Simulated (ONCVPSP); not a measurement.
# Building the ONCV potential for S (Z = 16) (PBE, scalar-relativistic).

sulfur (S), optimised norm-conserving Vanderbilt (ONCV), made with ONCVPSP 4.0.1 (PBE, scalar-relativistic). Core [Ne], reference 3s1.75 3p4.25. Waves: 3s: rc 1.10 bohr, ncon 4, nbas 7, qcut 4.8 1/bohr, 2 projectors, debl 2.6 Ha; 3p: rc 1.25 bohr, ncon 5, nbas 9, qcut 7.7 1/bohr, 1 projector. Local part: polynomial inside 1.00 bohr (lpopt 5, dvloc0 3 Ha). Core correction: Teter function, fcfact 1.75, rcfact 1.65.

All-electron outer shells of the reference configuration (PBE, scalar-relativistic, ld1.x):

```json
{"shell": "2s", "level (eV)": "-212.08", "outermost node (bohr)": "0.13", "outermost maximum (bohr)": "0.39"}
{"shell": "2p", "level (eV)": "-156.87", "outermost node (bohr)": "–", "outermost maximum (bohr)": "0.33"}
{"shell": "3s", "level (eV)": "-17.43", "outermost node (bohr)": "0.60", "outermost maximum (bohr)": "1.40"}
{"shell": "3p", "level (eV)": "-7.15", "outermost node (bohr)": "0.58", "outermost maximum (bohr)": "1.59"}
```

(1) Does this generation succeed?

Results:

(1) No. ONCVPSP 4.0.1 stopped with "optimize: ERROR ps0norm > uunorm, code will stop": the continuity conditions at rc already need more norm inside rc than the all-electron wave has, so norm conservation cannot be met. It happened in the s channel.

The ONCVPSP run behind this lasted 0.16 s of wall time on one thread (processor not recorded).
